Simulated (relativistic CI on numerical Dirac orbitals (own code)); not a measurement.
Bk⁸⁸⁺: computed level list

Computed by Dirac-Coulomb-Breit CI, KLI orbitals optimised for each configuration, QED by a radiative potential, unscaled Slater integrals (own radial code, finite nucleus).

Configuration list (outside the closed core 1s2): 2s2.2p5, 2s.2p6, 2s2.2p4.3s, 2s2.2p4.3p, 2s2.2p4.3d, 2p6.3s, 2p6.3p, 2p6.3d, 2s.2p5.3s, 2s.2p5.3p, 2s.2p5.3d, 2s2.2p4.4s, 2s2.2p4.4p, 2s2.2p4.4d, 2s2.2p4.4f, 2s2.2p3.3s2. Levels of other configurations are missing.

The lowest level is 2s2.2p5 2P°_3/2, with 100 % of that term; Hund's rules for 2s2.2p5 give 2P° with J = 3/2, in agreement.

```
No.  Configuration  Term    J   E (Ry)    %  Landé g
  1        2s2.2p5   2P°  3/2     0.00  100    1.271
  2        2s2.2p5   2P°  1/2   375.27  100    0.571
  3         2s.2p6    2S  1/2   430.55  100    1.908
  4     2p4(3P).3s    4P  5/2  1059.16   67    1.411
  5     2p4(3P).3s    2P  3/2  1060.37   56    1.134
  6     2p4(1S).3s    2S  1/2  1066.49   66    1.965
  7     2p4(3P).3p   2D°  5/2  1075.05   37    1.145
  8     2p4(3P).3p   4P°  3/2  1075.08   30    1.403
  9     2p4(1S).3p   2P°  1/2  1081.90   74    0.628
 10     2p4(3P).3p   4D°  7/2  1182.14   67    1.287
 11     2p4(3P).3p   2D°  5/2  1182.21   52    1.285
 12     2p4(1D).3p   2P°  1/2  1182.33   51    1.235
 13     2p4(3P).3p   2P°  3/2  1187.65   49    1.283
 14     2p4(1S).3p   2P°  3/2  1190.58   71    1.302
 15     2p4(3P).3d    2F  7/2  1197.25   39    1.060
 16     2p4(3P).3d    4D  3/2  1197.41   31    1.157
 17     2p4(3P).3d    4D  5/2  1197.46   31    1.102
 18     2p4(3P).3d    4P  1/2  1197.91   53    1.720
 19     2p4(1S).3d    2D  3/2  1204.42   70    0.787
 20     2p4(3P).3d    4F  9/2  1219.88   67    1.219
 21     2p4(1D).3d    2F  7/2  1219.92   50    1.214
 22     2p4(3P).3d    2P  1/2  1221.45   65    1.098
 23     2p4(3P).3d    2D  5/2  1223.85   53    1.195
 24     2p4(3P).3d    2P  3/2  1223.92   47    1.188
 25     2p4(1S).3d    2D  5/2  1228.22   70    1.175
 26     2p4(3P).3s    4P  3/2  1436.62   88    1.628
 27     2p4(3P).3s    2P  1/2  1437.65   67    1.274
 28     2p4(1D).3s    2D  5/2  1437.86   67    1.267
 29     2p4(1D).3s    2D  3/2  1438.68   65    0.909
 30     2p4(3P).3p   4P°  1/2  1451.67   51    1.726
```

Energies count from the lowest computed level; ° marks odd parity. Percentages are summed over parent terms; the parents shown are those of the largest component, closed shells are left out there.

The mean weight of the leading LS term, summed over parents, in these 30 levels is 61 %, and that of the leading jj configuration (from the same eigenvectors) 100 %, so jj coupling describes them better and the LS labels are nominal.

At this charge energies of transitions that change n are usually good to better than 1 %, and those within a shell (Δn = 0) to a few per cent.

LS names give the leading component of a level, which can be under half, so a name can repeat, a term be missing and a line seem to break the LS rules.

Time and hardware: the calculation behind this took 1 s of wall time on one thread (processor not recorded).
